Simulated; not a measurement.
The geometry has D2d symmetry (within 0.05 Å) and had no frequency check at the DFT level, so a distortion to lower symmetry isn't ruled out.

## GaSi16H36 nanodot (central Si replaced) (charge 0, multiplicity 2)

Method: PBE-D3(BJ)/def2-SVP.

```json
{
  "highest_occupied_spin_orbital": "-5.70 eV",
  "dipole_moment": "0.00 D",
  "vertical electron affinity (Delta-SCF)": "3.83 eV",
  "total_energy": "-178887.19 eV"
}
```

Bond lengths (Å): Ga1–Si2 2.471, Ga1–Si3 2.471, Ga1–Si4 2.471, Ga1–Si5 2.471, Si2–Si6 2.363, Si2–Si8 2.355, Si2–Si11 2.363, Si3–Si7 2.355, Si3–Si9 2.363, Si3–Si12 2.363, Si4–Si10 2.363, Si4–Si14 2.363, Si4–Si15 2.355, Si5–Si13 2.363, Si5–Si16 2.355, Si5–Si17 2.363, Si6–H18 1.504, Si6–H19 1.505, Si6–H20 1.509, Si7–H21 1.503, Si7–H22 1.509, Si7–H23 1.503, Si8–H24 1.503, Si8–H25 1.503, Si8–H26 1.509, Si9–H27 1.504, Si9–H28 1.509, Si9–H29 1.505, Si10–H30 1.509, Si10–H31 1.505, Si10–H32 1.504, Si11–H33 1.505, Si11–H34 1.504, Si11–H35 1.509, Si12–H36 1.504, Si12–H37 1.505, Si12–H38 1.509, Si13–H39 1.509, Si13–H40 1.504, Si13–H41 1.505, Si14–H42 1.505, Si14–H43 1.509, Si14–H44 1.504, Si15–H45 1.503, Si15–H46 1.509, Si15–H47 1.503, Si16–H48 1.509, Si16–H49 1.503, Si16–H50 1.503, Si17–H51 1.509, Si17–H52 1.505, Si17–H53 1.504. Bond angles (°): Si2–Ga1–Si3 102.2, Si2–Ga1–Si4 125.2, Si2–Ga1–Si5 102.2, Si3–Ga1–Si4 102.2, Si3–Ga1–Si5 125.2, Si4–Ga1–Si5 102.2, Ga1–Si2–Si6 112.1, Ga1–Si2–Si8 121.4, Ga1–Si2–Si11 112.1, Si6–Si2–Si8 101.8, Si6–Si2–Si11 106.2, Si8–Si2–Si11 101.8, Ga1–Si3–Si7 121.4, Ga1–Si3–Si9 112.1, Ga1–Si3–Si12 112.1, Si7–Si3–Si9 101.8, Si7–Si3–Si12 101.8, Si9–Si3–Si12 106.2, Ga1–Si4–Si10 112.1, Ga1–Si4–Si14 112.1, Ga1–Si4–Si15 121.4, Si10–Si4–Si14 106.2, Si10–Si4–Si15 101.8, Si14–Si4–Si15 101.8, Ga1–Si5–Si13 112.1, Ga1–Si5–Si16 121.4, Ga1–Si5–Si17 112.1, Si13–Si5–Si16 101.8, Si13–Si5–Si17 106.2, Si16–Si5–Si17 101.8, Si2–Si6–H18 112.8, Si2–Si6–H19 110.3, Si2–Si6–H20 107.6, H18–Si6–H19 109.0, H18–Si6–H20 108.7, H19–Si6–H20 108.4, Si3–Si7–H21 112.4, Si3–Si7–H22 105.9, Si3–Si7–H23 112.5, H21–Si7–H22 108.2, H21–Si7–H23 109.4, H22–Si7–H23 108.2, Si2–Si8–H24 112.4, Si2–Si8–H25 112.5, Si2–Si8–H26 105.9, H24–Si8–H25 109.4, H24–Si8–H26 108.2, H25–Si8–H26 108.2, Si3–Si9–H27 112.8, Si3–Si9–H28 107.6, Si3–Si9–H29 110.3, H27–Si9–H28 108.7, H27–Si9–H29 109.0, H28–Si9–H29 108.4, Si4–Si10–H30 107.6, Si4–Si10–H31 110.3, Si4–Si10–H32 112.8, H30–Si10–H31 108.3, H30–Si10–H32 108.7, H31–Si10–H32 109.0, Si2–Si11–H33 110.3, Si2–Si11–H34 112.8, Si2–Si11–H35 107.6, H33–Si11–H34 109.0, H33–Si11–H35 108.3, H34–Si11–H35 108.7, Si3–Si12–H36 112.8, Si3–Si12–H37 110.3, Si3–Si12–H38 107.6, H36–Si12–H37 109.0, H36–Si12–H38 108.7, H37–Si12–H38 108.3, Si5–Si13–H39 107.6, Si5–Si13–H40 112.8, Si5–Si13–H41 110.3, H39–Si13–H40 108.7, H39–Si13–H41 108.3, H40–Si13–H41 109.0, Si4–Si14–H42 110.3, Si4–Si14–H43 107.6, Si4–Si14–H44 112.8, H42–Si14–H43 108.4, H42–Si14–H44 109.0, H43–Si14–H44 108.7, Si4–Si15–H45 112.5, Si4–Si15–H46 105.9, Si4–Si15–H47 112.4, H45–Si15–H46 108.2, H45–Si15–H47 109.4, H46–Si15–H47 108.2, Si5–Si16–H48 105.9, Si5–Si16–H49 112.5, Si5–Si16–H50 112.4, H48–Si16–H49 108.2, H48–Si16–H50 108.2, H49–Si16–H50 109.4, Si5–Si17–H51 107.6, Si5–Si17–H52 110.3, Si5–Si17–H53 112.8, H51–Si17–H52 108.4, H51–Si17–H53 108.7, H52–Si17–H53 109.0.
Charge 0, spin multiplicity 2.
